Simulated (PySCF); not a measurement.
Several orderings of computed values.

Species are written as SMILES; each is one conformer at its optimised geometry, gas phase, non-relativistic unless stated. Electronic properties by PySCF.

The conformers computed, where there is a choice (atom-mapped SMILES and torsion angles):
- `[CH3:1][O:2][CH2:3][c:4]1[cH:5][n:6][o:7][cH:8]1`: C1–O2–C3–C4 -73°, O2–C3–C4–C5 147°
- `[CH3:1][SiH:2]([PH2:3])[PH2:4]`: H–P3–Si2–C1 73°, H–P3–Si2–C1 167°, H–P4–Si2–C1 46°, H–P4–Si2–C1 -48°
- `[CH3:1][CH2:2][S:3][CH2:4][C:5]([F:6])([F:7])[F:8]`: C1–C2–S3–C4 56°, C2–S3–C4–C5 69°, S3–C4–C5–F6 55°
- `[H]/[N:9]=[CH:8]\[c:7]1[cH:6][cH:5][c:4]([CH:2]([CH3:1])[CH3:3])[se:10]1`: C1–C2–C4–C5 117°, C6–C7–C8–N9 180°
- `[CH:1]#[C:2][C:3](=[O:4])[OH:5]`: H–O5–C3–C2 180°
- `[O:1]=[C:2]([OH:3])[c:4]1[cH:5][cH:6][cH:7][se:8]1`: O1–C2–C4–C5 -2°, H–O3–C2–O1 0°

The conformers of `C[C@@H](F)C[SiH]1O[SiH2]O[SiH2]O1` aren't listed.

Question: Rank by dipole moment, highest first (CAM-B3LYP/def2-SVPD at PBE0-D3(BJ)/def2-SVP geometries).
A. `CCSCC(F)(F)F`
B. `C/C=C/F`
C. `COCc1cnoc1`
D. `C[SiH](P)P`
E. `[H]/N=C\c1ccc(C(C)C)[se]1`

Answer: E (4.15 D), C (2.71 D), A (2.12 D), B (1.79 D), D (1.54 D).

Question: By how much do the two ends of that ranking differ?

Answer: By 2.61 D, between `[H]/N=C\c1ccc(C(C)C)[se]1` and `C[SiH](P)P`.

Question: Rank by vertical ionisation energy, highest first (ΔSCF CAM-B3LYP/def2-SVPD at PBE0-D3(BJ)/def2-SVP geometries).
A. `C#CC(=O)O`
B. `[H]/N=C\C1=CC=C(C(C)C)[Se]1`
C. `C[C@@H](F)C[SiH]1O[SiH2]O[SiH2]O1`
D. `C/C=C/F`
E. `C=C(C)F`

Answer: A (11.08 eV), C (10.25 eV), E (9.83 eV), D (9.73 eV), B (8.45 eV).

Question: Rank by electronic spatial extent ⟨r²⟩ about the centre of nuclear charge, highest first (CAM-B3LYP/def2-SVPD at PBE0-D3(BJ)/def2-SVP geometries).
A. `C/C=C/F`
B. `[H]/N=C\c1ccc(C(C)C)[se]1`
C. `C#CC(=O)O`
D. `P[SiH](P)C`
E. `CCSCC(F)(F)F`

Answer: B (2102 bohr²), E (1221 bohr²), D (843 bohr²), C (379 bohr²), A (343 bohr²).

Question: Rank by lowest triplet excitation (Tamm–Dancoff), highest first (TDA CAM-B3LYP/def2-SVPD at PBE0-D3(BJ)/def2-SVP geometries).
A. `C#CC(=O)O`
B. `C[C@@H](F)C[SiH]1O[SiH2]O[SiH2]O1`
C. `[H]/N=C\c1ccc(C(C)C)[se]1`
D. `C[SiH](P)P`
E. `C(/F)=C\C`

Answer: B (7.20 eV), D (5.59 eV), A (4.54 eV), E (4.32 eV), C (2.89 eV).

Question: Rank by HOMO energy, highest first (CAM-B3LYP/def2-SVPD at PBE0-D3(BJ)/def2-SVP geometries).
A. `COCc1cnoc1`
B. `O=C(O)C1=CC=C[Se]1`
C. `C#CC(=O)O`
D. `CCSCC(F)(F)F`
E. `[H]/N=C\c1ccc(C(C)C)[se]1`
F. `C[SiH](P)P`

Answer: E (-7.95 eV), D (-8.26 eV), B (-8.54 eV), F (-8.69 eV), A (-9.00 eV), C (-9.98 eV).

Question: Rank by lowest singlet excitation, lowest first (TDDFT CAM-B3LYP/def2-SVPD at PBE0-D3(BJ)/def2-SVP geometries).
A. `[H]/N=C\C1=CC=C(C(C)C)[Se]1`
B. `C=C(C)F`
C. `O=C(O)c1ccc[se]1`
D. `C[C@@H](F)C[SiH]1O[SiH2]O[SiH2]O1`

Answer: A (4.56 eV), C (4.80 eV), B (6.96 eV), D (7.54 eV).

Run times: 9 timed runs behind this (TDDFT CAM-B3LYP/def2-SVPD; inputs of 7 to 21 atoms) needed 11 s to 11 min of wall time each (median 73 s), on one thread of Arm Neoverse V1 or Intel Xeon at 2.8 GHz (where recorded). Some hosts were shared with other jobs, which can slow a run.
